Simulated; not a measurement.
Cost and result for the atomization energy of CH$_{2}$BNO (`BOC#N`) (6 atoms, 5 bonds).

Charge 0, multiplicity 1. All single points use the PBE0-D4/def2-TZVP geometry. Program: an electronic-structure code. All runs use 2 threads of an Arm Neoverse V1 on a shared host. Times are those of one run each, without the atoms' runs, and a repeat can differ threefold. Electronic energies, without spin–orbit coupling; frozen cores. CCSD(T)/CBS adds CCSD(T) − MP2 in def2-TZVPP to the MP2 limit, and its time is that of the two runs behind it. T1 = 0.016.

CCSD(T)/CBS is a level of theory with its own doubt, some kJ/mol a heavy atom from the limit and from the frozen cores, so smaller differences don't rank the functionals.

```json
{"level": "revPBE-D4/def2-TZVPP", "functions": "152", "wall time": "1.2 s"}
{"level": "CCSD(T)/def2-SVP", "functions": "66", "wall time": "1.3 s"}
{"level": "BLYP-D4/def2-TZVPP", "functions": "152", "wall time": "1.4 s"}
{"level": "PBE-D4/def2-TZVPP (with forces)", "functions": "152", "wall time": "1.5 s"}
{"level": "PBE0-D4/def2-TZVPP", "functions": "152", "wall time": "1.6 s"}
{"level": "CAM-B3LYP-D4/def2-TZVPP", "functions": "152", "wall time": "1.9 s"}
{"level": "PBE-QIDH/def2-TZVPP", "functions": "152", "wall time": "2.8 s"}
{"level": "r2SCANh-D4/def2-TZVPP", "functions": "152", "wall time": "3 s"}
{"level": "r2SCAN-D4/def2-TZVPP (with forces)", "functions": "152", "wall time": "3 s"}
{"level": "ωB97X-V/def2-TZVPP", "functions": "152", "wall time": "4.8 s"}
{"level": "MP2/def2-QZVPP", "functions": "288", "wall time": "9 s"}
{"level": "CCSD(T)/def2-TZVPP", "functions": "152", "wall time": "22 s"}
{"level": "CCSD(T)/CBS(def2)", "functions": "–", "wall time": "31 s"}
```

(1) What atomization energy does each give, and how far from CCSD(T)/CBS? (Estimate.)

## Answers

(1) The calculation gave: 
```
                             level  atomization (kcal/mol)  difference from CCSD(T)/CBS  per bond
              revPBE-D4/def2-TZVPP                   615.2                          9.4       1.9
                  CCSD(T)/def2-SVP                   576.2                        -29.6      -5.9
                BLYP-D4/def2-TZVPP                   622.0                         16.2       3.2
   PBE-D4/def2-TZVPP (with forces)                   636.1                         30.3       6.1
                PBE0-D4/def2-TZVPP                   612.0                          6.2       1.2
           CAM-B3LYP-D4/def2-TZVPP                   614.9                          9.1       1.8
               PBE-QIDH/def2-TZVPP                   603.7                         -2.1      -0.4
             r2SCANh-D4/def2-TZVPP                   602.8                         -3.0      -0.6
r2SCAN-D4/def2-TZVPP (with forces)                   610.5                          4.7       0.9
                ωB97X-V/def2-TZVPP                   610.5                          4.7       0.9
                    MP2/def2-QZVPP                   623.2                         17.4       3.5
                CCSD(T)/def2-TZVPP                   588.1                        -17.7      -3.5
                 CCSD(T)/CBS(def2)                   605.8                          0.0       0.0
```

At CCSD(T), def2-SVP lies −29.6 kcal/mol from the extrapolated value and def2-TZVPP −17.7 kcal/mol: correlation converges slowly with the basis, and small sets miss more of it in the bonded molecule than in its fragments. From PBE to PBE0 (25 % exact exchange), in def2-TZVPP and without D4, the atomization energy moves by −23.8 kcal/mol: exact exchange takes away binding that semilocal exchange gives to molecules. In def2-TZVPP, CCSD(T) changes the Hartree–Fock value by +173.6 kcal/mol (the triples alone add +13.9 kcal/mol) and MP2 changes it by +198.2 kcal/mol; breaking electron pairs costs correlation energy, which Hartree–Fock lacks.
